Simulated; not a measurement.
Calculated with an electronic-structure code (gas phase, PBE0-D4/def2-TZVP geometries, no zero-point term in ΔE). CCSD(T)/CBS adds triple-zeta CCSD(T) − MP2 to the extrapolated MP2 energy (def2 sets, frozen cores). This one scheme is used for every species. Functionals use def2-TZVPP. B3LYP here is the variant with VWN-RPA as its local correlation; programs differ in this. HSE06 is defined as in plane-wave codes. Elements past krypton have def2 core potentials. For Y outer-core shells are correlated without core-valence functions, which leaves a few kJ/mol of doubt a bond. One conformer a species, not always the lowest.

Reaction (ligand exchange at a Y–N bond): `[NH2][Y]([NH2])[NH2]` + CH₃OH → `C[O][Y]([NH2])[NH2]` + NH₃

`[NH2][Y]([NH2])[NH2]`:

```xyz
10

N     1.367    1.014    1.318
Y    -0.001    0.000    0.001
N    -1.256    1.136   -1.330
N    -0.111   -2.151    0.012
H     1.507    2.015    1.401
H     2.004    0.590    1.983
H    -1.933    0.773   -1.991
H    -1.291    2.145   -1.423
H    -0.711   -2.735   -0.560
H     0.427   -2.787    0.589
```

CH₃OH:

Z-matrix (Å, degrees):
```
C
O 1 1.409
H 1 1.097 2 112.4
H 1 1.090 2 107.0 3 -118.5
H 1 1.097 2 112.4 3 123.0
H 2 0.959 1 108.5 3 -61.6
```

`C[O][Y]([NH2])[NH2]`:

```xyz
12

C    -0.047    0.267    2.646
O    -0.021    0.134    1.268
Y     0.013   -0.075   -0.748
N    -1.283   -1.491   -1.732
N     1.350    1.116   -1.951
H    -0.486   -0.616    3.129
H     0.963    0.400    3.056
H    -0.641    1.139    2.952
H    -1.341   -1.668   -2.728
H    -1.958   -2.112   -1.301
H     1.444    1.089   -2.960
H     2.009    1.816   -1.631
```

NH₃:

```xyz
4

N     0.115   -0.080   -0.245
H    -0.801   -0.490   -0.109
H     0.684   -0.356    0.546
H     0.002    0.925   -0.193
```

```tsv
level	ΔE (kJ/mol)	difference from CCSD(T)/CBS
PBE0-D4	-81.1	2.5
r2SCANh-D4	-83.6	0.0
BHLYP-D4	-85.9	-2.3
B3LYP	-83.9	-0.3
HSE06	-80.0	3.6
RPA@PBE/def2-TZVPP	-82.7	0.9
CCSD(T)/def2-SVP	-99.3	-15.7
MP2/def2-TZVPP	-86.2	-2.6
SCS-MP2/def2-TZVPP	-85.7	-2.1
SCS-MP2/def2-QZVPP	-85.7	-2.1
CCSD(T)/CBS	-83.6	0
```

Largest T1 diagnostic among the species: 0.013.

Leaving LDA and LC-ωPBE aside and taking each functional with its dispersion term where it has one, the values, not all of them listed here, spread over 6.9 kJ/mol, from CAM-B3LYP-D4 to revPBE-D4. At CCSD(T), def2-SVP lies −15.7 kJ/mol from the extrapolated value and def2-TZVPP −0.7 kJ/mol.

CCSD(T)/CBS has its own doubt, a few kJ/mol and more with outer-core shells, so smaller differences from it don't rank the levels.

Wall-clock times of runs on species here (4 to 12 atoms): revPBE-D4/def2-TZVPP single point (4 runs), 0.56 to 7 s each on 2 to 4 threads; BHLYP-D4/def2-TZVPP single point (4 runs), 0.97 to 9.6 s each on 2 to 4 threads; LC-wPBE/def2-TZVPP single point (3 runs), 0.75 to 14 s each on 2 to 4 threads; CCSD(T)/def2-SVP single point (4 runs), 0.51 to 41 s each on 2 to 4 threads; MP2/def2-QZVPP single point (2 runs), 14 to 82 s each on 4 threads; CCSD(T)/def2-TZVPP single point (4 runs), 1.6 s to 13 min each on 2 to 4 threads. They ran on various AMD EPYC and Arm Neoverse processors (where recorded). Some hosts were shared, so the times are rough. The program was a development build.
